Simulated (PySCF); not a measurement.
Isomers of C3H10O2Si2.

All values: CAM-B3LYP/def2-SVPD (PySCF) at GFN2-xTB geometries, gas phase, one conformer each. Core orbitals are frozen in the response; Δα² is half the sum of the squared differences of the principal polarisabilities.

Problem. Rank by dipole moment, lowest first.
A. `[CH3:1][C:2](=[O:3])[O:4][SiH2:5][CH2:6][SiH3:7]` with C1–C2–O4–Si5 -178°, C2–O4–Si5–C6 -178°, O4–Si5–C6–Si7 5°
B. `[CH2:1]=[C:2]([CH2:3][SiH3:4])[O:5][SiH2:6][OH:7]` with C1–C2–C3–Si4 -117°, C1–C2–O5–Si6 -3°, C2–O5–Si6–O7 61°, O5–Si6–O7–H 49°
C. `[O:1]=[C:2]([CH2:3][CH2:4][SiH3:5])[O:6][SiH3:7]` with O1–C2–C3–C4 26°, C2–C3–C4–Si5 -48°, O1–C2–O6–Si7 0°
D. `O1[Si](CO[SiH2]1)(C)C`

Solution. B (0.90 D), D (1.62 D), A (1.98 D), C (2.66 D).

Problem. Rank by polarisability anisotropy Δα, highest first.
A. `[CH2:1]=[C:2]([CH2:3][SiH3:4])[O:5][SiH2:6][OH:7]` with C1–C2–C3–Si4 -117°, C1–C2–O5–Si6 -3°, C2–O5–Si6–O7 61°, O5–Si6–O7–H 49°
B. `[CH3:1][O:2][CH2:3][SiH2:4][SiH2:5][CH:6]=[O:7]` with C1–O2–C3–Si4 -174°, O2–C3–Si4–Si5 34°, C3–Si4–Si5–C6 24°, Si4–Si5–C6–O7 52°
C. `C[Si]1(C)CO[SiH2]O1`
D. `[O:1]=[C:2]([CH2:3][CH2:4][SiH3:5])[O:6][SiH3:7]` with O1–C2–C3–C4 26°, C2–C3–C4–Si5 -48°, O1–C2–O6–Si7 0°
E. `[CH3:1][C:2](=[O:3])[O:4][SiH2:5][CH2:6][SiH3:7]` with C1–C2–O4–Si5 -178°, C2–O4–Si5–C6 -178°, O4–Si5–C6–Si7 5°

Solution. D (4.25 Å³), E (3.95 Å³), A (3.32 Å³), B (2.71 Å³), C (1.94 Å³).

Problem. Rank by mean static polarisability, highest first.
A. `C[Si]1(C)CO[SiH2]O1`
B. `[CH3:1][O:2][CH2:3][SiH2:4][SiH2:5][CH:6]=[O:7]` with C1–O2–C3–Si4 -174°, O2–C3–Si4–Si5 34°, C3–Si4–Si5–C6 24°, Si4–Si5–C6–O7 52°
C. `[O:1]=[C:2]([CH2:3][CH2:4][SiH3:5])[O:6][SiH3:7]` with O1–C2–C3–C4 26°, C2–C3–C4–Si5 -48°, O1–C2–O6–Si7 0°

Solution. B (14.79 Å³), C (13.85 Å³), A (12.73 Å³).

All values together:

```csv
SMILES,μ (D),HOMO (eV),LUMO (eV),α (Å³),Δα (Å³)
CC(=O)O[SiH2]C[SiH3],1.98,-9.65,0.82,13.88,3.95
C[Si]1(C)CO[SiH2]O1,1.62,-9.26,0.97,12.73,1.94
C=C(C[SiH3])O[SiH2]O,0.90,-8.16,0.75,14.03,3.32
O=C(CC[SiH3])O[SiH3],2.66,-9.54,0.71,13.85,4.25
COC[SiH2][SiH2]C=O,1.95,-8.19,-0.04,14.79,2.71
```

Conformers: `[CH3:1][C:2](=[O:3])[O:4][SiH2:5][CH2:6][SiH3:7]` with C1–C2–O4–Si5 -178°, C2–O4–Si5–C6 -178°, O4–Si5–C6–Si7 5°; `[CH2:1]=[C:2]([CH2:3][SiH3:4])[O:5][SiH2:6][OH:7]` with C1–C2–C3–Si4 -117°, C1–C2–O5–Si6 -3°, C2–O5–Si6–O7 61°, O5–Si6–O7–H 49°; `[O:1]=[C:2]([CH2:3][CH2:4][SiH3:5])[O:6][SiH3:7]` with O1–C2–C3–C4 26°, C2–C3–C4–Si5 -48°, O1–C2–O6–Si7 0°; `[CH3:1][O:2][CH2:3][SiH2:4][SiH2:5][CH:6]=[O:7]` with C1–O2–C3–Si4 -174°, O2–C3–Si4–Si5 34°, C3–Si4–Si5–C6 24°, Si4–Si5–C6–O7 52°.

Timing: 5 timed runs behind this (TDDFT CAM-B3LYP/def2-SVPD; inputs of 17 atoms) took 62 s to 2.9 min of wall time each (median 97 s), on one thread of various Arm Neoverse and Intel Xeon processors. The hosts were shared with other jobs.
